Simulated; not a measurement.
Consider the substitution at a C–C bond: `B/C=C(/B)CF` + `NC[SiH3]` → `FCNC[SiH3]` + `B/C=C/B`.

Calculated with an electronic-structure code (gas phase, PBE0-D4/def2-TZVP geometries, no zero-point term in ΔE). CBS: MP2 limit from def2 TZ/QZ plus the TZ coupled-cluster correction, frozen cores. Double bonds are as drawn, so ΔE can hold a change between cis and trans. DFT in def2-TZVPP. B3LYP here is the variant with VWN-RPA as its local correlation; programs differ in this. Each species was taken in one conformer, which may not be the lowest. Close contacts that the SMILES don't draw, and that count in the energies: F···B 1.81 Å in `B/C=C(/B)CF`.

CCSD(T)/CBS gives +4.1 kcal/mol.

**Question.** Another level gave +6.7 kcal/mol. Which?
A. PBE-D4/def2-TZVPP
B. B3LYP-D4/def2-TZVPP
C. HF/def2-TZVPP
D. B3LYP/def2-TZVPP

**Answer.** A. PBE-D4 6.7, HF/def2-TZVPP -2.7, B3LYP-D4 3.7, B3LYP 2.6 kcal/mol.

Largest T1 diagnostic among the species: 0.013.

The D4 term adds +1.1 kcal/mol with B3LYP and +0.6 kcal/mol with PBE0; it sums over pairs of atoms, weighted by their polarisabilities, and B3LYP, whose exchange is more repulsive, gets the larger term. In def2-TZVPP, CCSD(T) changes the Hartree–Fock value by +6.8 kcal/mol (the triples alone add +1.0 kcal/mol) and MP2 changes it by +7.3 kcal/mol.

CCSD(T)/CBS has its own doubt, a few kJ/mol and more with outer-core shells, so smaller differences from it don't rank the levels.

Wall-clock times of runs on species here (10 to 13 atoms): PBE-D4/def2-TZVPP single point (4 runs), 2 to 3.1 s each; B3LYP-D4/def2-TZVPP single point (4 runs), 3.2 to 6.5 s each; PBE0-D4/def2-TZVP relaxation (4 runs), 18 to 61 s each; CCSD(T)/def2-TZVPP single point (4 runs), 38 s to 5.2 min each. They ran on 2 to 4 threads of Arm Neoverse V1 or Arm Neoverse V2. The hosts were shared with other jobs. The program was a development build.
